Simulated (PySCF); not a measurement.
Job file and geometry (Å, from GFN2-xTB) of an NMR shielding run on SMILES C([SiH2]C#CCN[SiH3])#[C][GeH3], C₅H₁₁GeNSi₂, GIAO PBE0/pcSseg-1 NMR shielding, non-relativistic, gas phase in PySCF; density fitting, a coarse starting grid and PySCF grid level 2 are the driver's defaults:

```
$ OMP_NUM_THREADS=1 python probes_run.py task.json out

{"job": {"kind": "nmr", "xc": "PBE0", "basis": "pcSseg-1"}, "charge": 0, "multiplicity": 1}
Si    -3.876469     1.634337    -0.743863
N     -2.486140     0.634730    -0.636119
C     -2.544478    -0.777759    -0.324693
C     -1.274236    -1.246563     0.199383
C     -0.186528    -1.584227     0.593406
Si     1.467362    -2.118934     1.216514
C      2.694872    -0.889600     0.564204
C      3.493892    -0.081768     0.144408
Ge     4.744405     1.177093    -0.509310
H     -3.341167     2.968367    -0.992374
H     -4.567027     1.506007     0.540901
H     -4.822669     1.260593    -1.810504
H     -1.676610     0.858505    -1.194942
H     -2.802378    -1.385078    -1.209719
H     -3.328249    -0.929214     0.424541
H      1.483918    -2.085519     2.683846
H      1.791072    -3.447905     0.681739
H      5.898365     1.259330     0.433635
H      4.097348     2.517075    -0.621687
H      5.229567     0.741209    -1.852098
```

**Question.** Write the output of this run.

**Answer.** 
```
coarse grid: 78456 points
cycle   1  E = -2906.5758468078  dE =  2.152e-01  |g| = 1.008e+00  |ddm| = 4.623e+00
cycle   2  E = -2906.5298128839  dE =  4.603e-02  |g| = 1.064e+00  |ddm| = 1.581e+00
cycle   3  E = -2906.6824229105  dE = -1.526e-01  |g| = 1.713e-01  |ddm| = 9.432e-01
cycle   4  E = -2906.6855967233  dE = -3.174e-03  |g| = 1.251e-01  |ddm| = 2.040e-01
cycle   5  E = -2906.6893021460  dE = -3.705e-03  |g| = 2.500e-02  |ddm| = 9.843e-02
cycle   6  E = -2906.6894386608  dE = -1.365e-04  |g| = 5.728e-03  |ddm| = 2.448e-02
cycle   7  E = -2906.6894442837  dE = -5.623e-06  |g| = 2.209e-03  |ddm| = 5.769e-03
final grid: 163016 points
cycle   8  E = -2906.6893791448  dE =  3.881e-06  |g| = 4.519e-03  |ddm| = 6.147e-03
cycle   9  E = -2906.6893592556  dE =  1.989e-05  |g| = 9.975e-03  |ddm| = 1.021e-02
cycle  10  E = -2906.6893842300  dE = -2.497e-05  |g| = 4.600e-04  |ddm| = 6.893e-03
cycle  11  E = -2906.6893842806  dE = -5.058e-08  |g| = 1.501e-04  |ddm| = 5.148e-04
cycle  12  E = -2906.6893842865  dE = -5.881e-09  |g| = 1.951e-05  |ddm| = 1.276e-04
cycle  13  E = -2906.6893842866  dE = -9.231e-11  |g| = 2.124e-06  |ddm| = 2.607e-05
converged SCF energy = -2906.6893842866

GIAO shielding tensors (ppm)
atom      isotropic    diamagn.    paramagn.     s11        s22        s33       span
  0 Si     405.231     881.139    -475.908    357.325    381.968    476.400    119.075
  1 N      247.730     330.207     -82.477    203.540    249.725    289.926     86.387
  2 C      148.705     251.587    -102.882    130.489    143.146    172.481     41.992
  3 C       70.251     270.413    -200.161    -32.489    -27.115    270.357    302.846
  4 C      103.166     259.799    -156.633     22.487     33.326    253.684    231.197
  5 Si     443.640     883.038    -439.398    439.398    441.305    450.216     10.818
  6 C       71.611     263.415    -191.804    -29.585    -23.940    268.359    297.944
  7 C       74.953     276.004    -201.052    -21.287    -18.483    264.628    285.916
  8 Ge    1617.247    2754.280   -1137.033   1586.624   1589.241   1675.877     89.253
  9 H       27.084      30.175      -3.091     23.503     25.609     32.141      8.638
 10 H       27.139      29.597      -2.458     23.266     26.067     32.084      8.818
 11 H       26.999      27.932      -0.933     23.201     24.907     32.890      9.689
 12 H       31.746      39.947      -8.201     22.670     31.310     41.257     18.587
 13 H       27.643      29.091      -1.448     21.905     27.468     33.555     11.650
 14 H       28.234      29.767      -1.534     23.207     28.704     32.790      9.583
 15 H       26.960      28.788      -1.828     23.411     25.509     31.961      8.550
 16 H       26.985      27.944      -0.959     23.408     25.523     32.025      8.617
 17 H       27.788      26.879       0.909     20.844     22.891     39.629     18.786
 18 H       27.766      29.590      -1.824     20.752     23.306     39.240     18.488
 19 H       27.781      27.936      -0.154     20.912     23.007     39.425     18.513
```

Relativistic effects, spin–orbit coupling among them, are left out; they matter for Ge and for the light atoms bonded to it.

Size and cost of the density-fitted run: 246 basis functions, 73 s wall time on 1 thread of an Arm Neoverse V1, shared host; peak memory 1.1 GiB.
